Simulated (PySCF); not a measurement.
Zero-point energy (kcal/mol) of eight boron compounds: PBE-D3(BJ) beside B3LYP-D3(BJ), computed with PySCF for isolated molecules in the bases named; differences from unrounded values. The eight are the first of their class met in an unordered collection, after screening for sound electronic states; none was chosen by its value. Each level has its own optimised geometry.

```csv
molecule,basis,B3LYP-D3(BJ),PBE-D3(BJ),difference
"C2H4BBr, SMILES C=CBBr",def2-SVP,34.97,34.01,-0.96
"B(AsH2)2(F) (As₂BFH₄), SMILES FB([AsH2])[AsH2]",def2-SVP,23.87,23.19,-0.68
"B(F)2(NMe2) (C₂H₆BF₂N), SMILES CN(C)B(F)F",def2-SVP,58.30,56.76,-1.54
"B(H)(Cl)(NMe2) (C2H7BClN), SMILES CN(C)BCl",def2-SVP,61.11,59.49,-1.62
"B(Et)(OH)(NH2) (C₂H₈BNO), SMILES B(O)(CC)N",def2-SVP,69.76,68.02,-1.74
"B(Me)(vinyl)(OH) (C₃H₇BO), SMILES OB(C=C)C",def2-SVP,61.51,59.91,-1.60
"B(Me)(OMe)(NH2) (C2H8BNO), SMILES CB(N)OC",def2-SVP,69.16,67.37,-1.79
"B(Me)(vinyl)(NH2) (C₃H₈BN), SMILES C(=C)B(C)N",def2-SVP,69.17,67.42,-1.75
```

PBE-D3(BJ) lies below B3LYP-D3(BJ) in 8 and above it in 0 of the eight; the mean signed difference is -1.46 and the largest -1.79 kcal/mol.
